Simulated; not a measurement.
Relaxation of Os(C5H4Me)(CO)2Ph (C14H12O2Os) (charge 0, singlet) with RKS PBE-D4/def2-SVP.

Positions (Å) and forces (eV/Å) at steps 12, 13, 14, 15, 16, 18 of 18:

```xyz
29
step=12 energy=-21244.0479 eV rejected
C     1.125    1.488    2.011   -0.085   -0.062    0.033
C     2.356    2.333    2.226   -0.138   -0.007   -0.079
C    -0.240    1.944    2.001    0.013   -0.175    0.000
C    -1.121    0.788    1.890    0.150    0.021    0.030
C    -0.288   -0.381    1.839    0.075    0.132   -0.057
C     1.088    0.033    1.891   -0.149    0.081   -0.002
C     1.638    1.122   -1.167    0.194    0.073   -0.124
C    -0.839    2.052   -1.175    0.017    0.034   -0.006
C    -0.487   -0.729   -1.190   -0.155   -0.198    0.290
C     0.396   -1.784   -1.525   -0.023    0.017   -0.064
C    -0.080   -2.991   -2.073   -0.053    0.074   -0.030
C    -1.455   -3.175   -2.303    0.056    0.005    0.030
C    -2.348   -2.142   -1.973    0.021    0.057   -0.028
C    -1.870   -0.937   -1.426    0.061   -0.035   -0.079
O     2.599    1.252   -1.823   -0.225   -0.054    0.186
O    -1.461    2.775   -1.851   -0.008   -0.032    0.049
Os    0.149    0.929   -0.045    0.146    0.065   -0.198
H     3.230    1.931    1.672   -0.086    0.042    0.020
H     2.627    2.353    3.305   -0.039   -0.012   -0.060
H     2.186    3.383    1.900    0.036   -0.183    0.036
H    -0.566    2.993    2.094    0.069   -0.173   -0.029
H    -2.223    0.806    1.884    0.206   -0.010    0.003
H    -0.638   -1.418    1.712    0.037    0.164    0.022
H     1.965   -0.637    1.886   -0.167    0.136   -0.005
H     1.482   -1.669   -1.359   -0.095   -0.017   -0.011
H     0.635   -3.790   -2.330   -0.030    0.031    0.020
H    -1.829   -4.117   -2.738    0.036    0.056    0.034
H    -3.431   -2.268   -2.152    0.101    0.010    0.027
H    -2.596   -0.144   -1.181    0.036   -0.041   -0.008
29
step=13 energy=-21244.0643 eV
C     1.121    1.513    2.017   -0.034    0.005    0.006
C     2.309    2.406    2.224   -0.027   -0.012   -0.023
C    -0.258    1.909    1.999    0.014   -0.012   -0.012
C    -1.086    0.725    1.888   -0.011   -0.013    0.011
C    -0.207   -0.407    1.842   -0.001    0.014   -0.012
C     1.143    0.064    1.903   -0.031   -0.024    0.011
C     1.677    1.055   -1.154    0.011    0.006   -0.055
C    -0.784    2.049   -1.169   -0.036   -0.033   -0.008
C    -0.501   -0.760   -1.146   -0.044    0.005   -0.007
C     0.363   -1.821   -1.500   -0.001   -0.010    0.022
C    -0.129   -3.001   -2.084   -0.007    0.004    0.004
C    -1.502   -3.149   -2.338    0.012   -0.002   -0.013
C    -2.374   -2.103   -2.004   -0.008    0.004    0.005
C    -1.879   -0.924   -1.420   -0.002   -0.021    0.014
O     2.652    1.149   -1.793   -0.025   -0.004    0.044
O    -1.403    2.786   -1.831   -0.006    0.016    0.001
Os    0.178    0.904   -0.041    0.140    0.051    0.003
H     3.197    2.034    1.675   -0.022    0.017    0.016
H     2.575    2.452    3.302    0.001    0.002   -0.027
H     2.099    3.439    1.882    0.019   -0.038    0.016
H    -0.623    2.942    2.079    0.022   -0.042   -0.004
H    -2.183    0.695    1.873    0.047    0.000    0.017
H    -0.515   -1.454    1.722    0.006    0.042    0.009
H     2.045   -0.564    1.900   -0.044    0.029    0.000
H     1.446   -1.736   -1.312   -0.019    0.002   -0.013
H     0.571   -3.811   -2.345   -0.005    0.011   -0.001
H    -1.888   -4.072   -2.799    0.010    0.012    0.010
H    -3.455   -2.199   -2.201    0.027    0.002    0.000
H    -2.590   -0.120   -1.169    0.014   -0.011   -0.011
29
step=14 energy=-21244.0672 eV
C     1.123    1.499    2.014   -0.032   -0.008    0.000
C     2.336    2.361    2.215   -0.034   -0.014   -0.024
C    -0.246    1.931    2.001    0.016   -0.036   -0.001
C    -1.104    0.766    1.893    0.035   -0.003    0.000
C    -0.255   -0.387    1.840    0.008    0.037    0.005
C     1.109    0.049    1.898   -0.037    0.000   -0.003
C     1.658    1.087   -1.159    0.012    0.026   -0.025
C    -0.821    2.046   -1.171    0.008    0.016   -0.007
C    -0.501   -0.749   -1.149   -0.027   -0.052    0.057
C     0.378   -1.800   -1.499   -0.005   -0.003   -0.019
C    -0.098   -2.989   -2.078   -0.011    0.013   -0.007
C    -1.469   -3.159   -2.329    0.013   -0.001    0.008
C    -2.357   -2.125   -1.994    0.004    0.009   -0.006
C    -1.878   -0.937   -1.415    0.016    0.007   -0.016
O     2.629    1.192   -1.801   -0.025   -0.011    0.034
O    -1.452    2.771   -1.834   -0.009   -0.009    0.014
Os    0.164    0.919   -0.042    0.023    0.018   -0.033
H     3.210    1.969    1.658   -0.030    0.019    0.015
H     2.611    2.395    3.291   -0.004    0.000   -0.021
H     2.149    3.401    1.879    0.017   -0.049    0.014
H    -0.585    2.972    2.086    0.024   -0.052   -0.006
H    -2.201    0.764    1.886    0.060    0.000    0.001
H    -0.589   -1.426    1.720    0.011    0.054    0.006
H     1.994   -0.602    1.894   -0.051    0.037   -0.002
H     1.461   -1.696   -1.320   -0.027   -0.006   -0.003
H     0.614   -3.788   -2.341   -0.008    0.009    0.005
H    -1.843   -4.088   -2.787    0.010    0.013    0.009
H    -3.436   -2.237   -2.189    0.030    0.002    0.007
H    -2.600   -0.141   -1.169    0.013   -0.016    0.000
29
step=15 energy=-21244.0693 eV
C     1.125    1.485    2.007   -0.038   -0.023    0.002
C     2.364    2.312    2.201   -0.041   -0.015   -0.032
C    -0.232    1.955    2.005    0.016   -0.050    0.001
C    -1.122    0.814    1.900    0.064   -0.004    0.005
C    -0.306   -0.362    1.841    0.008    0.057   -0.001
C     1.070    0.035    1.889   -0.042    0.030   -0.004
C     1.633    1.123   -1.161    0.007    0.020   -0.024
C    -0.860    2.050   -1.169    0.012    0.006   -0.018
C    -0.499   -0.745   -1.145   -0.029   -0.041    0.035
C     0.395   -1.783   -1.497   -0.010    0.007   -0.012
C    -0.065   -2.979   -2.076   -0.017    0.014   -0.004
C    -1.433   -3.170   -2.324    0.015    0.007    0.009
C    -2.336   -2.149   -1.987    0.011    0.010   -0.003
C    -1.874   -0.954   -1.409    0.017   -0.002   -0.012
O     2.603    1.242   -1.803   -0.030   -0.011    0.037
O    -1.503    2.767   -1.831   -0.002   -0.013    0.025
Os    0.142    0.936   -0.042    0.022    0.002   -0.019
H     3.222    1.899    1.635   -0.038    0.023    0.016
H     2.651    2.332    3.275   -0.011   -0.004   -0.017
H     2.204    3.359    1.874    0.014   -0.058    0.011
H    -0.541    3.006    2.095    0.024   -0.062   -0.008
H    -2.220    0.842    1.901    0.071   -0.002   -0.004
H    -0.672   -1.391    1.722    0.018    0.065    0.005
H     1.937   -0.641    1.882   -0.057    0.045   -0.003
H     1.476   -1.663   -1.319   -0.027   -0.006   -0.003
H     0.659   -3.767   -2.340   -0.010    0.009    0.005
H    -1.794   -4.104   -2.781    0.009    0.014    0.008
H    -3.414   -2.277   -2.181    0.030    0.002    0.007
H    -2.607   -0.169   -1.161    0.015   -0.016   -0.003
29
step=16 energy=-21244.0711 eV
C     1.126    1.476    2.003   -0.036   -0.025    0.002
C     2.380    2.281    2.189   -0.030   -0.017   -0.027
C    -0.222    1.971    2.009    0.018   -0.043    0.001
C    -1.132    0.846    1.908    0.067   -0.010    0.006
C    -0.339   -0.345    1.845    0.000    0.051   -0.005
C     1.045    0.027    1.886   -0.032    0.036   -0.002
C     1.616    1.143   -1.160   -0.008    0.010   -0.008
C    -0.886    2.050   -1.166    0.004    0.007   -0.021
C    -0.500   -0.744   -1.141   -0.018   -0.029    0.019
C     0.404   -1.772   -1.494   -0.012    0.006   -0.006
C    -0.043   -2.972   -2.075   -0.012    0.010   -0.002
C    -1.410   -3.175   -2.324    0.009    0.009    0.007
C    -2.322   -2.163   -1.986    0.013    0.007    0.000
C    -1.872   -0.965   -1.406    0.011   -0.004   -0.008
O     2.586    1.268   -1.801   -0.011   -0.006    0.020
O    -1.538    2.761   -1.825    0.003   -0.014    0.024
Os    0.128    0.944   -0.041    0.011    0.003   -0.012
H     3.227    1.854    1.615   -0.035    0.022    0.016
H     2.677    2.293    3.260   -0.011   -0.005   -0.012
H     2.237    3.331    1.866    0.009   -0.044    0.006
H    -0.511    3.026    2.101    0.017   -0.051   -0.006
H    -2.229    0.893    1.912    0.055   -0.002   -0.004
H    -0.723   -1.366    1.727    0.017    0.053    0.005
H     1.899   -0.663    1.874   -0.043    0.035    0.000
H     1.484   -1.642   -1.316   -0.016   -0.004   -0.002
H     0.689   -3.752   -2.339   -0.008    0.007    0.003
H    -1.760   -4.113   -2.782    0.006    0.010    0.005
H    -3.398   -2.302   -2.181    0.019    0.002    0.004
H    -2.613   -0.188   -1.158    0.011   -0.012   -0.003
29
step=18 energy=-21244.0733 eV
C     1.128    1.459    1.995   -0.012   -0.012    0.002
C     2.409    2.221    2.164    0.003   -0.011   -0.006
C    -0.200    1.998    2.017    0.010   -0.003    0.001
C    -1.146    0.904    1.925    0.026   -0.012   -0.001
C    -0.395   -0.310    1.851   -0.016    0.012   -0.001
C     1.001    0.016    1.877    0.000    0.018    0.000
C     1.583    1.179   -1.158   -0.020   -0.006    0.013
C    -0.938    2.048   -1.159   -0.019    0.013   -0.012
C    -0.501   -0.742   -1.132    0.006   -0.002    0.000
C     0.421   -1.754   -1.483   -0.005    0.002    0.000
C    -0.004   -2.959   -2.069    0.004    0.000    0.001
C    -1.365   -3.184   -2.325   -0.004    0.004    0.002
C    -2.294   -2.188   -1.990    0.005   -0.001    0.000
C    -1.867   -0.984   -1.405   -0.003   -0.002   -0.003
O     2.554    1.314   -1.794    0.019    0.006   -0.014
O    -1.610    2.748   -1.809    0.017   -0.013    0.012
Os    0.100    0.959   -0.038   -0.003    0.001   -0.001
H     3.232    1.770    1.576   -0.010    0.007    0.009
H     2.721    2.219    3.230   -0.003   -0.004   -0.001
H     2.296    3.275    1.847    0.000    0.002   -0.004
H    -0.453    3.061    2.113    0.000   -0.007    0.000
H    -2.239    0.988    1.937    0.002    0.002    0.000
H    -0.816   -1.316    1.737    0.007    0.008    0.002
H     1.830   -0.701    1.858   -0.002    0.000    0.000
H     1.497   -1.607   -1.300    0.007    0.001    0.001
H     0.742   -3.726   -2.332   -0.001    0.001    0.001
H    -1.697   -4.126   -2.787   -0.001    0.000    0.000
H    -3.367   -2.344   -2.189   -0.005   -0.001   -0.001
H    -2.622   -0.220   -1.159    0.000   -0.001   -0.001
```

In the def2 sets Os takes a core potential; there is no spin–orbit coupling. The restricted singlet is unstable towards broken spin symmetry in Hartree–Fock (as tested in another run); at PBE-D4/def2-SVP this wasn't settled.

The PBE-D4/def2-SVP relaxation behind this (29 atoms in its input) took 56 s (wall time) on one NVIDIA H100 GPU, with 2 threads of AMD EPYC 7R13. The command was `dft run in.yaml --threads 2 --pin off --events-out ev --progress --plain --max-ram 32768MiB --backend cuda --devices 0, --max-vram 18GiB`. The host and GPU were shared with other jobs. The program was a development build.
